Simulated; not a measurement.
Reactions of `C[SiH2][AsH2]`.

Isolated molecules relaxed with PBE0-D4/def2-TZVP; ΔE leaves out vibrations. CBS: MP2 limit from def2 TZ/QZ plus the TZ coupled-cluster correction, frozen cores. This one scheme is used for every species. Functionals use def2-TZVPP. For As, Br, Ga outer-core shells are correlated without core-valence functions, which leaves a few kJ/mol of doubt a bond. Scalar relativity is left out up to krypton. Each species was taken in one conformer, which may not be the lowest.

```tsv
reaction	CCSD(T)/CBS(def2) (kJ/mol)
`C[SiH2][AsH2]` + `BNCC=C` → `C=C[SiH2][AsH2]` + `BNCC`	?
`C[SiH2][AsH2]` + `C[SiH](S)Cl` → `C[SiH2]S[SiH](C)Cl` + `[AsH3]`	-41
`C[SiH2][AsH2]` + `BBBr` → `C[SiH2]BBr` + `B[AsH2]`	15
`C[SiH2][AsH2]` + `CSS[SiH3]` → `C[SiH2]SSC` + `[SiH3][AsH2]`	-7
`C[SiH2][AsH2]` + CH₃OH → `CO[AsH2]` + `C[SiH3]`	56
`C[SiH2][AsH2]` + `[OH][GaH][SH]` → `C[O][GaH][SH]` + `[SiH3][AsH2]`	?
```

Task: Fill in the missing values. (Best estimate.)

Result: the program gave: `C[SiH2][AsH2]` + `BNCC=C` → `C=C[SiH2][AsH2]` + `BNCC`: +7.8 kJ/mol; `C[SiH2][AsH2]` + `[OH][GaH][SH]` → `C[O][GaH][SH]` + `[SiH3][AsH2]`: +102.5 kJ/mol.

Largest T1 diagnostic: 0.014, for `C[O][GaH][SH]`.

Wall times of runs on species here: PBE0-D4/def2-TZVP vibrational analysis (15 runs), 4.7 s to 3 min each. They ran on 2 to 4 threads of various AMD EPYC and Arm Neoverse processors (where recorded), plus one NVIDIA H100 GPU for one of the runs. Some shared hosts and GPUs; development build.
